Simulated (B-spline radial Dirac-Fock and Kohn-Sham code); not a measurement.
**Form factor and incoherent scattering function of Pu⁵¹⁺**

System: plutonium as Pu⁵¹⁺, 1s2 2s2 2p6 3s2 3p6 3d10 4s2 4p6 4d7.

The computed values come from a radial B-spline solver: configuration-average Dirac-Fock orbitals. f₀ is the Fourier transform of the spherical electron density, S the Waller-Hartree incoherent function, and s = sin θ/λ. The electron scattering factor follows from the Mott-Bethe formula f_e = 0.023934 Å⁻¹·(Z − f₀)/s².

```
s (Å⁻¹)      f₀       S  f_e (Å)
      0  43.000   0.000        –
   0.05  42.964   0.031  488.602
   0.07  42.929   0.060  249.457
   0.08  42.907   0.079  191.072
    0.1  42.855   0.123  122.411
   0.13  42.755   0.207   72.573
   0.16  42.630   0.313   48.027
    0.2  42.424   0.485   30.860
   0.25  42.106   0.751   19.872
   0.32  41.551   1.209   12.259
   0.39  40.877   1.759    8.359
   0.49  39.727   2.678    5.410
   0.62  37.956   4.050    3.489
   0.77  35.630   5.782    2.356
   0.96  32.452   8.045    1.598
    1.2  28.434  10.815    1.090
    1.5  23.944  13.983    0.745
   1.87  19.684  17.437    0.509
   2.33  16.186  21.073    0.343
   2.91  13.330  24.625    0.228
   3.63  10.516  27.854    0.152
   4.54   7.666  30.925    0.100
   5.67   5.641  33.775    0.066
```

f₀ starts at the number of electrons, 43, and has fallen to half at s ≈ 1.71 Å⁻¹. The sum of ⟨r²⟩ over the electrons is 1.974 bohr². For an ion f_e diverges as s goes to zero, because of the net charge.
